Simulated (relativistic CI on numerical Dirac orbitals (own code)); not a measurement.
**Forbidden transitions in Db98+**

These numbers are calculated, not measured: Dirac-Coulomb-Breit CI, orbitals from a KLI potential per configuration, model QED, unscaled Slater integrals (own radial code, finite nucleus).

CI space (outside the closed core 1s2): 2s²2p³, 2s2p⁴, 2p⁵, 2s²2p²3s, 2s²2p²3p, 2s²2p²3d, 2p⁴3s, 2p⁴3p, 2s2p³3s, 2p⁴3d, 2s2p³3p, 2s²2p²4s, 2s2p³3d, 2s²2p²4p, 2s²2p²4d, 2s²2p²4f. Levels of other configurations are missing.

| λ vac (Å) | Lower | Upper | Type | A (s⁻¹) | gf | Branching (%) |
| --- | --- | --- | --- | --- | --- | --- |
| 0.4405 | 2s²2p³ ²P°3/2 [1] | 2s2p³3d ²F°7/2 [71] | E2 | 9.03e+13 | 2.10e-02 | 21.2 |
| 0.4406 | 2s²2p³ ²P°3/2 [1] | 2s2p³3d ⁴D°5/2 [70] | E2 | 5.30e+13 | 9.25e-03 | 6.4 |
| 0.4511 | 2s²2p³ ²P°3/2 [1] | 2s²2p²3p ²D°5/2 [49] | E2 | 1.02e+13 | 1.87e-03 | 11.6 |
| 0.4519 | 2s²2p³ ²P°3/2 [1] | 2s²2p²3p ²F°7/2 [47] | E2 | 1.19e+13 | 2.90e-03 | 13.4 |
| 0.4520 | 2s²2p³ ²P°3/2 [1] | 2s²2p²3p ²D°3/2 [46] | E2 | 1.05e+13 | 1.29e-03 | 11.9 |
| 0.4606 | 2s²2p³ ²P°3/2 [1] | 2s²2p²4f ²F°7/2 [43] | E2 | 5.33e+13 | 1.36e-02 | 3.9 |
| 0.4672 | 2s²2p³ ²P°3/2 [1] | 2s²2p²4p ²P°3/2 [39] | E2 | 5.33e+12 | 6.98e-04 | 2.8 |
| 0.6288 | 2s²2p³ ²D°5/2 [3] | 2s²2p²3p ²P°1/2 [50] | E2 | 1.56e+13 | 1.85e-03 | 14.3 |
| 0.6316 | 2s²2p³ ⁴S°3/2 [2] | 2s²2p²3p ⁴D°5/2 [44] | E2 | 7.59e+12 | 2.72e-03 | 9.1 |
| 0.6318 | 2s²2p³ ²D°5/2 [3] | 2s²2p²3p ²F°7/2 [47] | E2 | 8.58e+12 | 4.11e-03 | 9.7 |
| 0.6318 | 2s²2p³ ²D°5/2 [3] | 2s²2p²3p ²D°3/2 [46] | E2 | 6.51e+12 | 1.56e-03 | 7.4 |
| 0.6325 | 2s²2p³ ²P°3/2 [1] | 2s²2p²3p ²P°3/2 [16] | E2 | 1.20e+13 | 2.88e-03 | 14.8 |
| 0.6334 | 2s²2p³ ²P°1/2 [4] | 2s²2p²3p ²D°5/2 [49] | E2 | 4.79e+12 | 1.73e-03 | 5.5 |
| 0.6336 | 2s2p⁴ ⁴P5/2 [5] | 2s2p³3p ⁴D7/2 [58] | E2 | 8.28e+12 | 3.99e-03 | 10.4 |
| 0.7117 | 2s²2p³ ²D°5/2 [3] | 2s²2p²3p ²P°3/2 [28] | E2 | 1.12e+13 | 3.41e-03 | 29.7 |
| 0.7152 | 2s²2p³ ⁴S°3/2 [2] | 2s²2p²3p ²F°5/2 [27] | E2 | 2.89e+12 | 1.33e-03 | 13.9 |
| 0.7155 | 2s²2p³ ⁴S°3/2 [2] | 2s²2p²3p ⁴D°3/2 [26] | E2 | 1.18e+13 | 3.61e-03 | 62.8 |
| 0.7158 | 2s²2p³ ²D°5/2 [3] | 2s²2p²3p ²F°5/2 [27] | E2 | 1.16e+13 | 5.34e-03 | 55.7 |
| 0.7171 | 2s²2p³ ²P°3/2 [1] | 2s²2p²3p ²P°1/2 [15] | E2 | 2.06e+13 | 3.17e-03 | 88.9 |
| 0.7201 | 2s²2p³ ²P°1/2 [4] | 2s²2p²3p ²F°5/2 [27] | E2 | 4.02e+12 | 1.87e-03 | 19.3 |

Terms are leading LS components. Brackets give the number of a level in order of energy, since labels repeat. The list gives strong lines, with weight on those to low levels, among the lowest 167 of 359 levels, so that lines to higher ones, which can be the strongest, are missing. Levels whose partners in the same complex of configurations lie outside the list can be far off, and so can their lines. Rates are taken at the computed energies, electric ones in the length gauge.

At this charge energies of transitions that change n are usually good to better than 1 %, and those within a shell (Δn = 0) to a few per cent.

LS names give the leading component of a level, which can be under half, so a name can repeat, a term be missing and a line seem to break the LS rules.

Time and hardware: the run behind this took 1 s (wall time) on one thread (processor not recorded).
